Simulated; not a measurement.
Stepwise reaction of `[CH3][Al]([CH3])[CH2]F` with hydrogen, as a gas-phase model of exchange steps in deposition or etching. ΔE in kJ/mol.

Calculated with an electronic-structure code (gas phase, PBE0-D4/def2-TZVP geometries, no zero-point term in ΔE). CCSD(T)/CBS is the MP2 limit (def2-TZVPP, def2-QZVPP) plus CCSD(T) − MP2 in def2-TZVPP, frozen cores. This one scheme is used for every species. Functionals use def2-TZVPP. B3LYP here is the variant with VWN-RPA as its local correlation; programs differ in this. One conformer a species, not always the lowest.

```
step                                        reaction  PBE-D4  B3LYP-D4  ωB97M-V  CCSD(T)/CBS
   2  `[CH3][AlH][CH2]F` + H₂ → `F[CH2][AlH2]` + CH₄   -19.9     -25.9    -23.0        -22.5
```

**Question.** Give the row of step 1, `[CH3][Al]([CH3])[CH2]F` + H₂ → `[CH3][AlH][CH2]F` + CH₄. (Estimate.)

**Answer.** Computed: 
```tsv
step	reaction	PBE-D4	B3LYP-D4	ωB97M-V	CCSD(T)/CBS
1	`[CH3][Al]([CH3])[CH2]F` + H₂ → `[CH3][AlH][CH2]F` + CH₄	-18.6	-24.1	-21.5	-20.8
```

**Question.** By hand: ΔE of the 2 steps together at CCSD(T)/CBS.

**Answer.** (-20.8) + (-22.5) = -43.3 kJ/mol, or -21.6 kJ/mol a step.

In ΔE the steps differ by no more than 1.7 kJ/mol. All are downhill at CCSD(T)/CBS. PBE-D4 differs from CCSD(T)/CBS by 2.2 to 2.6 kJ/mol a step. Isolated molecules leave out the surface, adducts and barriers. Largest T1 diagnostic: 0.011.

Wall times of runs on species here (2 to 13 atoms): PBE-D4/def2-TZVPP single point (5 runs), 0.1 to 3.1 s each; PBE0-D4/def2-TZVP vibrational analysis (5 runs), 0.15 s to 2.6 min each. They ran on 2 to 4 threads of Arm Neoverse V1 or Arm Neoverse V2 (where recorded). Some hosts were shared, so the times are rough. The program was a development build.
